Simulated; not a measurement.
Ionisation ladder of polonium, from Po XLV to Po LXVI. Each ion is in the ground configuration listed by NIST, and IE = E(next ion) - E(this ion). Calculated with a radial shooting solver on a logarithmic mesh with Libxc functionals: non-relativistic Kohn-Sham, PBE, spin-polarised, spherical densities, point nucleus; open shells are filled with parallel spins first (spin-orbit coupling, left out, can overturn this in heavy ions); relativity is left out, which matters for an element this heavy.

| species | configuration | E (hartree) | IE, Delta-SCF (eV) | -e(HOMO) (eV) | HOMO | IE, NIST (eV) | kind | error (eV) |
|---|---|---|---|---|---|---|---|---|
| Po XLV | [Kr] 4d4 | -19399.7940 | 2261.0 | 2229.2 | 4d up | 2281 | theory | -20.0 |
| Po XLVI | [Kr] 4d3 | -19316.7030 | 2324.8 | 2292.9 | 4d up | 2345 | theory | -20.2 |
| Po XLVII | [Kr] 4d2 | -19231.2665 | 2389.0 | 2356.9 | 4d up | 2414 | theory | -25.0 |
| Po XLVIII | [Kr] 4d1 | -19143.4734 | 2453.3 | 2421.1 | 4d up | 2480 | theory | -26.7 |
| Po XLIX | [Kr] | -19053.3152 | 2699.9 | 2669.1 | 4p | 2740 | theory | -40.1 |
| Po L | [Ar] 3d10 4s2 4p5 | -18954.0952 | 2761.2 | 2730.7 | 4p down | 2803 | theory | -41.8 |
| Po LI | [Ar] 3d10 4s2 4p4 | -18852.6219 | 2821.8 | 2791.7 | 4p down | 2873 | theory | -51.2 |
| Po LII | [Ar] 3d10 4s2 4p3 | -18748.9210 | 2900.5 | 2869.1 | 4p up | 2938 | theory | -37.5 |
| Po LIII | [Ar] 3d10 4s2 4p2 | -18642.3292 | 2963.1 | 2931.9 | 4p up | 3194 | theory | -230.9 |
| Po LIV | [Ar] 3d10 4s2 4p1 | -18533.4377 | 3024.9 | 2994.2 | 4p up | 3268 | theory | -243.1 |
| Po LV | [Ar] 3d10 4s2 | -18422.2742 | 3186.7 | 3156.6 | 4s | 3450 | theory | -263.3 |
| Po LVI | [Ar] 3d10 4s1 | -18305.1653 | 3254.5 | 3224.1 | 4s up | 3524 | semi-emp. | -269.7 |
| Po LVII | [Ar] 3d10 | -18185.5662 | 5809.7 | 5736.2 | 3d | 5785 | theory | +24.7 |
| Po LVIII | [Ar] 3d9 | -17972.0632 | 5957.3 | 5883.4 | 3d down | 5930 | theory | +27.3 |
| Po LIX | [Ar] 3d8 | -17753.1366 | 6105.7 | 6031.4 | 3d down | 6084 | theory | +21.7 |
| Po LX | [Ar] 3d7 | -17528.7559 | 6254.8 | 6180.1 | 3d down | 6248 | theory | +6.8 |
| Po LXI | [Ar] 3d6 | -17298.8974 | 6404.2 | 6329.5 | 3d down | 6405 | theory | -0.8 |
| Po LXII | [Ar] 3d5 | -17063.5466 | 6598.1 | 6520.8 | 3d up | 6557 | theory | +41.1 |
| Po LXIII | [Ar] 3d4 | -16821.0710 | 6753.3 | 6675.6 | 3d up | 6856 | theory | -102.7 |
| Po LXIV | [Ar] 3d3 | -16572.8907 | 6909.3 | 6831.2 | 3d up | 7015 | theory | -105.7 |
| Po LXV | [Ar] 3d2 | -16318.9772 | 7065.9 | 6987.6 | 3d up | 7191 | theory | -125.1 |
| Po LXVI | [Ar] 3d1 | -16059.3088 | 7222.9 | 7144.4 | 3d up | 7350 | theory | -127.1 |

Reference values: NIST Atomic Spectra Database (exp. = measured, semi-emp. = semi-empirical, theory = theoretical value adopted there). Errors are taken from the NIST values before rounding. The ionisation energy per charge of the ion left behind rises most, in proportion, at Po LVII ([Ar] 3d10), from 58.115 to 101.92 eV. Relativity is left out here, which matters for elements this heavy. Open shells are spherical and high-spin; term and fine-structure splittings are not resolved.

Run times: 23 timed runs behind this took 0.08 to 0.13 s of wall time each (median 0.1 s), on one thread (processor not recorded).
